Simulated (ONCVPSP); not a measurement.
francium: ONCV pseudisation with PBEsol, scalar-relativistic reference atom.

Fr (Z = 87), optimised norm-conserving Vanderbilt (ONCV), made with ONCVPSP 4.0.1 (PBEsol, scalar-relativistic). Core [Xe] 4f14 5d10, reference 6s2 6p6 7s1. Waves: 6s+7s: rc 3.30 bohr, ncon 4, nbas 8, qcut 3.8 1/bohr, 2 projectors; 6p: rc 2.10 bohr, ncon 4, nbas 9, qcut 3.4 1/bohr, 2 projectors, debl 0.7 Ha; d scattering state at 0.07 Ha: rc 2.50 bohr, ncon 4, nbas 7, qcut 4 1/bohr, 2 projectors, debl 2.7 Ha; f scattering state at 0.31 Ha: rc 3.60 bohr, ncon 4, nbas 9, qcut 3.5 1/bohr, 1 projector. Local part: polynomial inside 2.10 bohr (lpopt 5, dvloc0 6 Ha). Core correction: none.

* Cutoffs needed: 22 Ha and 58 Ha (the cutoffs (Ha) at which the residual kinetic energy of the hardest occupied pseudo-wave falls to 1 and 0.1 mHa per electron)
* Ghost test: no bound ghost flagged; no localised positive-energy state flagged
* Largest excitation error: -272 meV (all-electron minus pseudo) for 6s1 6p6 7s1, out of 4 test configurations

The ONCVPSP run behind this needed 5.6 s (wall time) on one thread (processor not recorded).
